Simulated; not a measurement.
Problem. Valence configurations of neutral moscovium (all share [Rn]). Method: scalar-relativistic Kohn-Sham, PBE, spin-unpolarised, spherical densities, finite nucleus; Fermi nuclear charge, rms radius 6.1 fm (estimated from 0.836 A^(1/3) + 0.57 fm); computed with a radial shooting solver on a logarithmic mesh with Libxc functionals. Order these by energy: 5f13.5 6d10 7s2 7p3.5; 5f13 6d10 7s2 7p4; 5f13.5 6d9 7s2 7p4.5; 5f13 6d10 7s1 7p5; 5f14 6d10 7s2 7p3; 5f14 6d9 7s2 7p4; 5f14 6d10 7s1 7p4; 5f14 6d10 7s1.5 7p3.5; 5f14 6d9 7s1 7p5; 5f13 6d9 7s2 7p5.

Solution. From the lowest, in eV above it: 5f14 6d10 7s2 7p3 0.000; 5f14 6d10 7s1.5 7p3.5 7.200; 5f14 6d10 7s1 7p4 14.567; 5f14 6d9 7s2 7p4 18.714; 5f14 6d9 7s1 7p5 34.437; 5f13.5 6d10 7s2 7p3.5 55.261; 5f13.5 6d9 7s2 7p4.5 75.833; 5f13 6d10 7s2 7p4 113.26; 5f13 6d10 7s1 7p5 129.32; 5f13 6d9 7s2 7p5 135.71. A standard periodic table (an extrapolation for this element) lists [Rn] 5f14 6d10 7s2 7p3 as the ground configuration; this level of theory agrees among the configurations tried. The energies are those of spherical spin-averaged densities, not of single terms.

Cost: 10 timed runs behind this needed 0.17 to 0.29 s of wall time each (median 0.27 s), on one thread (processor not recorded).
